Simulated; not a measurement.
All-electron atom: Ag4+ in [Kr] 4d7.

Method: Dirac Kohn-Sham, PBE, spin-unpolarised, spherical densities, finite nucleus; open shells fill j = l - 1/2 first; Fermi nuclear charge, rms radius 4.5454 fm; computed with a radial shooting solver on a logarithmic mesh with Libxc functionals.

Energy parts (eV):
total: -144569.589
kinetic: 151301.783
electron-nucleus: -348165.804
Hartree: 56309.412
exchange-correlation: -4014.981

Orbitals (lengths in bohr, moments of r in powers of bohr; r(90%) holds 90 % of the orbital's charge):
orbital  occ.  eigenvalue (eV)  r(90%)     <r^2>
1s1/2       2        -25372.26  0.0558  0.001308
2s1/2       2        -3784.567   0.208   0.02140
2p1/2       2        -3521.091   0.187   0.01600
2p3/2       4        -3345.774   0.194   0.01732
3s1/2       2        -741.0495   0.543    0.1552
3p1/2       2        -636.2568   0.543    0.1507
3p3/2       4        -605.2956   0.558    0.1597
3d3/2       4        -419.8558   0.544    0.1407
3d5/2       6        -413.6180   0.549    0.1434
4s1/2       2        -151.0715    1.30    0.9174
4p1/2       2        -117.6020    1.41     1.047
4p3/2       4        -112.2783    1.45     1.108
4d3/2       4         -60.2587    1.83     1.666
4d5/2       3         -59.5361    1.85     1.698
5s1/2       0         -42.9955    3.11     5.323
5p1/2       0         -34.6858    3.50     6.708
5p3/2       0         -33.8626    3.57     7.003

The highest occupied level is 4d5/2 at -59.536 eV. The density falls to 0.001 e/bohr^3 at r = 2.90 bohr. Summed over all electrons, <r^2> = 22.94 bohr^2, which gives a Langevin (diamagnetic) susceptibility term of -18.2 x 10^-6 cm^3/mol.

Cost: the run behind this took 0.12 s on one thread (processor not recorded).
